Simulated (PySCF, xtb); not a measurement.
CH9NO2Si2, SMILES C(N[SiH3])[SiH](O)O.

GFN2-xTB (xtb 6.7.1) at its own geometry gives an orbital gap of 4.93 eV and a dipole moment of 1.03 D.

Geometry: B3LYP-D3(BJ)/def2-SVP. The structure was generated by enumeration, and PubChem lists no compound with its InChIKey, so it may never have been made. One conformer was computed; it need not be the lowest.

Problem. What does PySCF with PBE/def2-TZVP give? (An estimate is asked for; the answer gives what the named calculation found.)

Solution. gap 4.96 eV (levels -5.77 and -0.81 eV), dipole 0.90 D.
